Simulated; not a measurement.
Values are calculated unless marked as measured or tabulated.
Np0.1+, configuration [Rn] 5f4 6d0.9 7s2 (fractional occupations, a model configuration). Code: a radial shooting solver on a logarithmic mesh with Libxc functionals. Model: scalar-relativistic Kohn-Sham, PBE, spin-unpolarised, spherical densities, point nucleus.

Unscreened Slater integrals over Kohn-Sham orbitals (cm^-1).

integral,value
"F0(6d,6d)",62727
"F2(6d,6d)",31690
"F4(6d,6d)",20571
"F0(6d,7s)",54572
"G2(6d,7s)",21998
"F0(6d,5f)",79562
"F2(6d,5f)",25281
"F4(6d,5f)",13453
"G1(6d,5f)",16560
"G3(6d,5f)",11673
"G5(6d,5f)",8594.3
"F0(6d,6p)",77072
"F2(6d,6p)",33247
"G1(6d,6p)",34129
"G3(6d,6p)",21207
"F0(7s,7s)",50062
"F0(7s,5f)",63156
"G3(7s,5f)",4272.3
"F0(7s,6p)",61789
"G1(7s,6p)",5785.0
"F0(5f,5f)",143560
"F2(5f,5f)",69838
"F4(5f,5f)",45049
"F6(5f,5f)",32870
"F0(5f,6p)",121640
"F2(5f,6p)",55697
"G2(5f,6p)",39916
"G4(5f,6p)",28871
"F0(6p,6p)",111030
"F2(6p,6p)",60592

Derived for the open shells (J is the average intra-shell exchange parameter used in DFT+U). 5f: F4/F2 = 0.645, F6/F2 = 0.471, J = (286 F2 + 195 F4 + 250 F6)/6435 = 5746 cm^-1. 6d: Racah B = F2/49 - 5 F4/441 = 413.5 cm^-1, C = 35 F4/441 = 1633 cm^-1, C/B = 3.95, F4/F2 = 0.649, J = (F2 + F4)/14 = 3733 cm^-1.

Cost: the calculation behind this took 0.22 s on one thread (processor not recorded).
